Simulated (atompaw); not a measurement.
# Scattering properties, PAW (atompaw) potential for Cl (Z = 17)

Cl, PAW, made with atompaw 4.2.0.5 (PBE, scalar-relativistic). Core [Ne], reference 3s2 3p4 (charge +1). Waves: 3s (bound): rc 1.20 bohr; 3s channel at 2.3 Ry: rc 1.20 bohr; 3p (bound): rc 1.20 bohr; 3p channel at 1.65 Ry: rc 1.10 bohr; 3d channel at 0.2 Ry: rc 1.20 bohr; 3d channel at 1.8 Ry: rc 0.95 bohr. Local part: troulliermartins scheme with l = 3 at 0 Ry, radius 1.05 bohr. Core correction: smooth core density matched at 1.00 bohr. Augmentation charge: sinc compensation charge, radius 1.00 bohr; PAW radius 1.20 bohr; waves and projectors: custom rrkj gramschmidtortho.

The phase is arctan(r·u′/u) with u = r·R(r), unwrapped; energies in Ry, scanned from -4 to 5 Ry. A pole is an energy at which the radial function vanishes at the test radius. The pseudo phase is shifted by a multiple of π to meet the all-electron one at the reference energy, and phase errors are pseudo minus all-electron; the curves can meet again beyond the range given. Levels narrower than the energy grid can be missing from the lists of poles.

```csv
channel,radius (bohr),reference energy (Ry),"poles, all-electron","poles, pseudo",unbroken range about the reference energy with phases within 0.05 rad,phase error 1 Ry above the reference energy (rad)
s,1.21,-2.36,none,none,the whole range,-0.000
p,1.21,-1.43,none,none,the whole range,-0.000
d,1.21,0.20,none,none,the whole range,-0.000
```

Phases in the d channel:

```csv
E (Ry),all-electron,pseudo
-4.00,1.129,1.129
-3.52,1.100,1.100
-3.04,1.066,1.066
-2.56,1.024,1.024
-2.08,0.973,0.973
-1.60,0.908,0.908
-1.12,0.825,0.825
-0.64,0.716,0.716
-0.16,0.569,0.569
0.32,0.371,0.371
0.80,0.114,0.114
1.28,-0.187,-0.187
1.76,-0.486,-0.486
2.24,-0.739,-0.739
2.72,-0.934,-0.934
3.20,-1.078,-1.078
3.68,-1.187,-1.187
4.16,-1.270,-1.270
4.64,-1.335,-1.335
```

Timing: the atompaw run behind this needed 0.83 s of wall time on one thread (processor not recorded).
